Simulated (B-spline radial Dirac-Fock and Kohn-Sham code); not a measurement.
Z = 101 (mendelevium), transition energy 304 keV. These are calculated numbers from a radial finite-basis atomic code; the model is a Dirac-Hartree-Slater potential of the neutral atom with a Latter tail (no hole, which puts coefficients of high multipoles low close above an edge), finite nucleus with surface currents. Subshells that would emit electrons below 1 keV are left out.

Problem. A pure transition shows α(K) = 4.12, L1/L2 = 5.64 and L1/L3 = 12.0. What is its multipolarity?
A. E4
B. E3
C. M1
D. M4
E. E1
F. E2
G. M3
H. M2

Solution. H. For comparison, α(K), L1/L2, L1/L3 are E1 0.0368, 2.63, 5.18; E2 0.0841, 0.254, 0.844; E3 0.198, 0.167, 0.779; E4 0.434, 0.141, 0.752; M1 1.69, 6.34, 300; M3 7.43, 4.27, 2.36; M4 13.1, 3.41, 0.980.
